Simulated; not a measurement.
`O=CNC(F)[SiH3]` and `NC(F)[SiH3]` differ in one atom or group.

PBE0-D4/def2-TZVP geometries, multiplicity 1. Each molecule was computed in one conformer, which needn't be the lowest.

| property | `O=CNC(F)[SiH3]` |
| --- | --- |
| size of the dipole moment (B3LYP/def2-TZVPP) / D | 3.52 |
| LUMO energy (ωB97M-V/def2-TZVPP) / eV | 1.74 |
| LUMO energy (PBE0/def2-TZVPP) / eV | -0.20 |
| HOMO energy (PBE0/def2-TZVPP) / eV | -7.98 |
| size of the dipole moment (ωB97M-V/def2-TZVPP) / D | 3.53 |
| HOMO energy (PBE/def2-TZVPP) / eV | -6.36 |

(1) Give the same properties after the change, and the shifts. (An estimate is asked.)

Answers

(1) Computed: 
```tsv
property	`NC(F)[SiH3]`	shift
size of the dipole moment (B3LYP/def2-TZVPP) / D	1.26	-2.26
LUMO energy (ωB97M-V/def2-TZVPP) / eV	2.09	0.35
LUMO energy (PBE0/def2-TZVPP) / eV	0.54	0.74
HOMO energy (PBE0/def2-TZVPP) / eV	-7.99	-0.01
size of the dipole moment (ωB97M-V/def2-TZVPP) / D	1.24	-2.29
HOMO energy (PBE/def2-TZVPP) / eV	-6.49	-0.13
```

Dipoles are sizes alone; their direction can turn.

B3LYP here is the variant with VWN-RPA as its local correlation; programs differ in this.

Positive LUMOs are unbound, so they and the gaps depend on the basis.

Wall-clock times of runs on species here (10 to 12 atoms): PBE0-D4/def2-TZVPP single point (2 runs), 3.6 to 4.2 s each on 2 to 4 threads; PBE0-D4/def2-TZVP vibrational analysis, 2.5 min on 2 threads. They ran on Arm Neoverse V1 or Arm Neoverse V2. The hosts were shared, and the program was a development build.
